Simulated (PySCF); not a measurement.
## [RaO(OH)]− at several levels of theory

Computed with PySCF 2.14.0 (density fitting, no spin-orbit coupling) at the geometry relaxed with PBE0:

```xyz
4
[RaO(OH)]− (singlet)
Ra   -0.0528   -0.0448   -0.5638
O     1.3337    0.0364    1.1682
O    -2.2976    0.0208    0.4569
H    -2.4380    0.0768    1.4086
```

```
level                                           basis    state  HOMO (eV)  gap (eV)  charge on Ra1 (e)  dipole about the centre of mass (D)  largest force component (eV/Å)
 PBE0    Ra CRENBL with ECP78, O def2-SVP, H def2-SVP  singlet       0.19      1.91               0.31                                 7.14                            0.02
   HF                                        the same  singlet      -2.10      5.39               0.72                                10.55                            1.08
 PBE0  Ra CRENBL with ECP78, O def2-TZVP, H def2-TZVP  singlet       0.18      1.92               0.74                                 7.95                            0.36
```

Charges are Mulliken's, which hang on the basis. The relaxation used the grid (50, 194), these runs (75, 302) or, all-electron (x2c bases, spin-free X2C Hamiltonian), (99, 590).

What does r2SCAN with Ra CRENBL with ECP78, O def2-SVP, H def2-SVP give here?

state singlet, HOMO (eV) 0.90, gap (eV) 0.90, charge on Ra1 (e) 0.27, dipole about the centre of mass (D) 5.86, largest force component (eV/Å) 0.42. Time: 2.7 s on 2 threads of Intel(R) Xeon(R) 6975P-C (Granite Rapids), with other jobs on the host, from an already converged density.

In the first row's basis the gap widens with exact exchange: 0.9 eV for r2SCAN (none); 1.9 eV for PBE0 (a fixed share); 5.4 eV for Hartree–Fock (rising or full at long range).

The gap of the closed shell is small, and it wasn't tested for a lower spin-broken solution at this geometry.

Small gap, closed shell not tested for a spin-broken solution: r2SCAN, PBE0 (small-core/TZVP).

The highest filled level of some runs lies above zero, as often for anions with such functionals and bases.
